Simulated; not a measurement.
Gas-phase electronic energies from the program, PBE0-D4/def2-TZVP geometries. CCSD(T)/CBS adds triple-zeta CCSD(T) − MP2 to the extrapolated MP2 energy (def2 sets, frozen cores). Functionals use def2-TZVPP. B3LYP here is the variant with VWN-RPA as its local correlation; programs differ in this. def2 core potentials past Kr. For Br, Cd outer-core shells are correlated without core-valence functions, which leaves a few kJ/mol of doubt a bond. Scalar relativity is left out up to krypton. Each species was taken in one conformer, which may not be the lowest.

Reaction (formal exchange of groups at a C–C bond): `C[CH2][Cd][CH3]` + `C[SiH2]Br` → `CC[SiH2]Br` + `[CH3][Cd][CH3]`

| level | ΔE (kJ/mol) |
| --- | --- |
| LDA (SPW92) | -9.1 |
| r2SCANh-D4 | -8.2 |
| r2SCAN0-D4 | -9.0 |
| PBE-QIDH | -9.0 |
| r2SCAN | -7.5 |
| B3LYP | -7.2 |
| CAM-B3LYP | -8.8 |
| HF/def2-SVP | -8.6 |

(1) What does CCSD(T)/CBS give? (Estimate.)

Largest T1 diagnostic among the species: 0.011.

Results:

(1) Computed: -8.7 kJ/mol. The listed levels differ from it by -0.4, 0.5, -0.3, -0.3, 1.2, 1.5, -0.1, 0.1 kJ/mol.

Leaving LDA and LC-ωPBE aside and taking each functional with its dispersion term where it has one, the values, not all of them listed here, spread over 3.2 kJ/mol, from ωB97M-V to BLYP-D4.

CCSD(T)/CBS has its own doubt, a few kJ/mol and more with outer-core shells, so smaller differences from it don't rank the levels.

Wall-clock times of runs on species here (8 to 12 atoms): BLYP-D4/def2-TZVPP single point (4 runs), 0.9 to 2.4 s each; PBE0-D4/def2-TZVP vibrational analysis (4 runs), 42 s to 2.6 min each. They ran on 2 to 4 threads of Arm Neoverse V1 or Intel Xeon Platinum 8581C (where recorded). Some hosts were shared, so the times are rough. The program was a development build.
